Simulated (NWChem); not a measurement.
System: AlNH$_{4}$OCl$_{2}$; SMILES of its parts N.[OH][Al]([Cl])[Cl]

```xyz
9

Al    -0.2287     0.0271     0.1986
Cl     0.7296     1.9298     0.1528
Cl     1.0862    -1.6351    -0.0230
O     -1.6258    -0.1610     1.1779
H     -1.6171    -0.2071     2.1345
N     -1.2227     0.0134    -1.5394
H     -2.2136    -0.0972    -1.3117
H     -0.9348    -0.7631    -2.1371
H     -1.1000     0.8861    -2.0555
```
Atoms are numbered in this order, from 1.

Coordinates come from a PBE0/def2-SVP optimisation.

Give the principal values of the shielding tensors (ppm) of Al1, Cl2, O4, N6 from Hartree-Fock/6-31G* (spherical d), GIAO (NWChem), with their diamagnetic and paramagnetic parts as GIAO splits them.


```tsv
atom	σ11	σ22	σ33	isotropic	diamagnetic	paramagnetic
Al1	500.6	561.1	575.7	545.8	794.6	-248.8
Cl2	1003.5	1008.9	1098.9	1037.1	1149.1	-111.9
O4	287.3	302.0	337.6	309.0	393.2	-84.2
N6	237.5	242.2	249.1	242.9	325.8	-82.9
```
